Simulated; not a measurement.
def2 core potentials replace the inner electrons of Sn.

B3LYP has the VWN-RPA correlation part, as in Gaussian. 

**adamantane-like cage (HSn)3(cyclopentylSn)O6 (charge 0, multiplicity 1)**

The numbers are results of B3LYP-D3(BJ)/def2-SVP, not measurements.

```json
{
 "HOMO": "-7.62 eV",
 "dipole_moment": "2.29 D",
 "LUMO": "-1.92 eV",
 "HOMO–LUMO gap": "5.70 eV",
 "total_energy": "-1506.2929 Ha",
 "cost": "very roughly 2.8 core-minutes"
}
```

```xyz
27

Sn    -0.7622    -0.0857    -0.1151
Sn    -0.6135    -2.5191    -2.5440
Sn    -3.1033    -0.1713    -2.6311
Sn    -3.1166    -2.5891    -0.2098
O      0.3262    -1.2822    -1.3041
O     -1.9729     0.8865    -1.3791
O     -1.9853    -1.3418     0.8522
O     -4.1342    -1.4158    -1.4616
O     -1.8373    -3.5785    -1.3770
O     -1.8252    -1.3471    -3.6119
H      0.4149    -3.4808    -3.4986
H     -4.0822     0.7728    -3.6524
H     -4.1064    -3.6039     0.7301
C      0.5623     1.1002     1.0864
C      1.5511     1.9125     0.2341
C      2.6857     2.2689     1.2273
C      2.5960     1.2244     2.3770
C      1.4800     0.2385     1.9669
H     -0.0619     1.7642     1.7058
H      1.9461     1.2804    -0.5781
H      1.0896     2.7946    -0.2337
H      2.5445     3.2870     1.6212
H      3.6665     2.2557     0.7290
H      2.3248     1.7209     3.3218
H      3.5509     0.7067     2.5525
H      0.9591    -0.2126     2.8245
H      1.9031    -0.5853     1.3677
```
Charge 0, spin multiplicity 1.
